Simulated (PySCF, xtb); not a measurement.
Si(F)2(Me)(SH) (CH4F2SSi), SMILES C[Si](F)(F)S. The values are those of a single conformer.

Harmonic wavenumbers (cm⁻¹) from GFN2-xTB in xtb at its own minimum, in rising order: 48, 80, 138, 162, 191, 231, 248, 498, 719, 750, 810, 834, 872, 897, 1380, 1458, 1461, 2449, 3040, 3042, 3047.

What does B3LYP-D3(BJ)/def2-SVP (PySCF) give at its own minimum? (An estimate is asked for; the answer gives what the named calculation found.)

114, 140, 182, 201, 237, 289, 321, 503, 697, 758, 787, 805, 897, 966, 1285, 1426, 1428, 2666, 3039, 3131, 3141. Paired by order, the mean absolute difference is 54 cm⁻¹ and the zero-point energies are 32.0 and 32.9 kcal/mol.
